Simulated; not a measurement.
Reactions of C₂H₇BFN (`CN(C)BF`).

Computed with an electronic-structure code on PBE0-D4/def2-TZVP structures; ΔE is electronic, products minus reactants. CCSD(T)/CBS is the MP2 limit (def2-TZVPP, def2-QZVPP) plus CCSD(T) − MP2 in def2-TZVPP, frozen cores. This one scheme is used for every species, atoms too. Double bonds are as drawn, so ΔE can hold a change between cis and trans. No spin–orbit coupling; open shells (•) take unrestricted orbitals. Spin–orbit coupling would lower the free atoms: a little for B, C, F. One conformer a species, not always the lowest. Close contacts that the SMILES don't draw, and that count in the energies: F···Al 2.04 Å in `[OH][AlH][S]BF`.

Question: Order these by ΔE at CCSD(T)/CBS, lowest first. (Best estimate.)
A. `CN(C)BF` + `O=C/C=C\O` → `O/C=C/BF` + `CN(C)C=O`
B. `CN(C)BF` → `[CH2]N(C)BF`• + H•
C. `CN(C)BF` + `C[SiH](O)S` → `C[Si](O)(S)BF` + `CNC`
D. `CN(C)BF` + H• → `[CH2]N(C)BF`• + H₂
E. `CN(C)BF` + `O[SiH2]O` → `O[SiH2]OBF` + `CNC`
F. `CN(C)BF` → B• + 2 C• + F• + 7 H• + N•
G. `CN(C)BF` + `[NH2][Al]([F])[Cl]` → `C[NH][Al]([F])[Cl]` + `CNBF`
H. `CN(C)BF` + `[OH][AlH][SH]` → `[OH][AlH][S]BF` + `CNC`

Answer: D (-30.7 kJ/mol), E (+3.3 kJ/mol), G (+23.6 kJ/mol), H (+56.0 kJ/mol), A (+76.0 kJ/mol), C (+183.4 kJ/mol), B (+429.9 kJ/mol), F (+4749.3 kJ/mol).

Largest T1 diagnostic: 0.018, for `O=C/C=C\O`.

Wall-clock times of runs on species here: PBE0-D4/def2-TZVP vibrational analysis (15 runs), 0.15 s to 2.9 min each. They ran on 2 to 4 threads of various AMD EPYC, Arm Neoverse and Intel Xeon processors (where recorded). Some shared hosts; development build.
